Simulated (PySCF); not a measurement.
Compound: C₇H₉OP.
Atom-mapped SMILES: `[CH3:1][O:2][c:3]1[cH:4][p:5][cH:6][cH:7][c:8]1[CH3:9]` (hydrogens: H10, H11, H12 on C1; H13 on C4; H14 on C6; H15 on C7; H16, H17, H18 on C9)

The same species was optimised twice, with GFN2-xTB and with PBE0-D3(BJ)/def2-SVP (PySCF), and the same property calculations (PySCF, gas phase) were run on both structures.

```csv
coordinate,GFN2-xTB,PBE0-D3(BJ)/def2-SVP,change
O2–C3 (Å),1.366,1.352,-0.014
C6–C7 (Å),1.381,1.395,+0.014
C3–C4 (Å),1.381,1.393,+0.012
C7–C8 (Å),1.383,1.393,+0.010
C3–C8 (Å),1.408,1.416,+0.008
C1–O2 (Å),1.405,1.400,-0.005
C4–P5 (Å),1.733,1.738,+0.005
P5–C6 (Å),1.726,1.727,+0.001
C8–C9 (Å),1.497,1.497,0.000
C3–C8–C7 (°),121.3,120.6,-0.7
C7–C8–C9 (°),120.6,121.0,+0.4
C4–C3–C8 (°),122.9,123.3,+0.4
C1–O2–C3 (°),119.3,119.6,+0.3
C6–C7–C8 (°),125.0,125.3,+0.3
C3–C8–C9 (°),118.2,118.4,+0.2
O2–C3–C8 (°),113.9,113.7,-0.2
C4–P5–C6 (°),100.1,100.3,+0.2
C1–O2–C3–C4 (°),0,0,0
```

Rotational constants: A = 2056, B = 1248, C = 784.0 MHz (GFN2-xTB) against A = 2041, B = 1244, C = 780.6 MHz (PBE0-D3(BJ)/def2-SVP).

On the GFN2-xTB structure: HOMO (eV) -6.50 [PBE0/pcSseg-1]; LUMO (eV) -1.24 [PBE0/pcSseg-1]; dipole (D) 2.06 [PBE0/pcSseg-1]; GIAO shielding of C1 (ppm) 131.5 [PBE0/pcSseg-1]; GIAO shielding of O2 (ppm) 215.8 [PBE0/pcSseg-1]; GIAO shielding of C3 (ppm) 20.1 [PBE0/pcSseg-1]; GIAO shielding of C4 (ppm) 51.5 [PBE0/pcSseg-1]; GIAO shielding of P5 (ppm) 96.2 [PBE0/pcSseg-1]; GIAO shielding of C6 (ppm) 29.5 [PBE0/pcSseg-1]; GIAO shielding of C7 (ppm) 44.9 [PBE0/pcSseg-1]; GIAO shielding of C8 (ppm) 50.7 [PBE0/pcSseg-1].

Task: What do these properties become on the PBE0-D3(BJ)/def2-SVP structure?

Result: 
```csv
property,level,on GFN2-xTB,on PBE0-D3(BJ)/def2-SVP,change
HOMO (eV),PBE0/pcSseg-1,-6.50,-6.49,+0.01
LUMO (eV),PBE0/pcSseg-1,-1.24,-1.26,-0.02
dipole (D),PBE0/pcSseg-1,2.06,2.16,+0.10
"energy, GFN2-xTB geometry as zero (kcal/mol)",PBE0/pcSseg-1,0.0,-0.2,-0.2
GIAO shielding of C1 (ppm),PBE0/pcSseg-1,131.5,130.7,-0.8
GIAO shielding of O2 (ppm),PBE0/pcSseg-1,215.8,215.6,-0.2
GIAO shielding of C3 (ppm),PBE0/pcSseg-1,20.1,19.3,-0.8
GIAO shielding of C4 (ppm),PBE0/pcSseg-1,51.5,50.5,-1.0
GIAO shielding of P5 (ppm),PBE0/pcSseg-1,96.2,93.2,-3.0
GIAO shielding of C6 (ppm),PBE0/pcSseg-1,29.5,28.6,-0.9
GIAO shielding of C7 (ppm),PBE0/pcSseg-1,44.9,41.8,-3.1
GIAO shielding of C8 (ppm),PBE0/pcSseg-1,50.7,49.1,-1.6
```

The heavy atoms differ by 0.010 Å rms after alignment. Among bonds between heavy atoms O2–C3 and C6–C7 change most and about equally (-0.014 to +0.014 Å). Changes are differences of the printed values. Neither structure is proved a minimum here.

Conformer computed: `[CH3:1][O:2][c:3]1[cH:4][p:5][cH:6][cH:7][c:8]1[CH3:9]`: C1–O2–C3–C4 0°.

Wall times with 18 atoms in the input: PBE0/pcSseg-1 NMR shielding (2 runs), 22 s to 2.2 min each; PBE0-D3(BJ)/def2-SVP geometry optimisation, 83 s. They ran on one thread of AMD EPYC 9R45 (where recorded). This isn't a like-for-like benchmark. Some hosts were shared, so the times are rough.
